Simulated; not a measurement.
Es+, 98 electrons, occupied as [Rn] 5f11 7s1. Calculated with a radial shooting solver on a logarithmic mesh with Libxc functionals: Dirac Kohn-Sham, RPBE, spin-unpolarised, spherical densities, point nucleus; open shells are shared between the two j in proportion to 2j + 1.

X-ray form factor f0, the Fourier transform of the density (f0(0) = 98):

sin(theta)/lambda (1/angstrom)  f0 (electrons)
0.05                                    96.784
0.1                                     93.598
0.15                                    89.302
0.2                                     84.535
0.25                                    79.681
0.3                                     74.990
0.4                                     66.611
0.5                                     59.726
0.6                                     54.080
0.8                                     45.331
1                                       38.817
1.25                                    32.572
1.5                                     27.544
2                                       20.037

Timing: the run behind this took 0.25 s on one thread of Intel Xeon Platinum 8375C. The host was shared with other jobs.
